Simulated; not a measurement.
The actinium ion Ac13+, 76 electrons, occupied as [Xe] 4f14 5d8.

Calculated with a radial shooting solver on a logarithmic mesh with Libxc functionals: non-relativistic Kohn-Sham, PBE, spin-polarised, spherical densities, point nucleus; open shells are filled with parallel spins first (spin-orbit coupling, left out, can overturn this in heavy ions); relativity is left out, which matters for an element this heavy.

Energy parts (hartree):
total: -23679.5675
kinetic: 23675.0219
electron-nucleus: -55619.7920
Hartree: 8670.4401
exchange-correlation: -405.2375

Orbitals (lengths in bohr, moments of r in powers of bohr; r(90%) holds 90 % of the orbital's charge):
orbital  occ.  eigenvalue (hartree)      <r^2>  r(90%)
1s up       1             -3452.843  0.0003858  0.0302
1s down     1             -3452.843  0.0003858  0.0302
2s up       1             -600.4583   0.005941   0.109
2s down     1             -600.4414   0.005941   0.109
2p up       3             -580.4507   0.004366  0.0969
2p down     3             -580.4377   0.004366  0.0969
3s up       1             -154.8519    0.03600   0.259
3s down     1             -154.8445    0.03600   0.259
3p up       3             -145.1483    0.03291   0.251
3p down     3             -145.1411    0.03290   0.251
3d up       5             -127.0319    0.02498   0.226
3d down     5             -127.0206    0.02498   0.226
4s up       1             -43.58409     0.1639   0.544
4s down     1             -43.57274     0.1638   0.543
4p up       3             -39.16748     0.1652   0.550
4p down     3             -39.15503     0.1651   0.550
4d up       5             -30.95677     0.1656   0.561
4d down     5             -30.94140     0.1656   0.560
4f up       7             -19.64612     0.1606   0.574
4f down     7             -19.62943     0.1603   0.573
5s up       1             -14.80476     0.6899    1.10
5s down     1             -14.72554     0.6893    1.10
5p up       3             -13.11118     0.7495    1.16
5p down     3             -13.03082     0.7493    1.16
5d up       5             -10.14264     0.9088    1.29
5d down     3             -10.06246     0.9108    1.29

The highest occupied level is 5d down at -273.81 eV. The spin density at the nucleus is -1.790 e/bohr^3 (1s -0.088, 2s -0.406, 3s -0.402, 4s 0.320, 5s -1.214). For comparison, the ionisation energy in NIST's Atomic Spectra Database is 279 eV (theoretical). In exact Kohn-Sham theory the highest level is minus the ionisation energy, but local and semilocal functionals leave it too shallow, through self-interaction and a potential that decays too fast; potentials with the right tail come closer. Virial ratio -V/T = 2.00019. Summed over all electrons, <r^2> = 18.93 bohr^2, which gives a Langevin (diamagnetic) susceptibility term of -15 x 10^-6 cm^3/mol. The density falls to 0.001 e/bohr^3 at r = 2.10 bohr.

The calculation behind this took 0.2 s of wall time on one thread (processor not recorded).
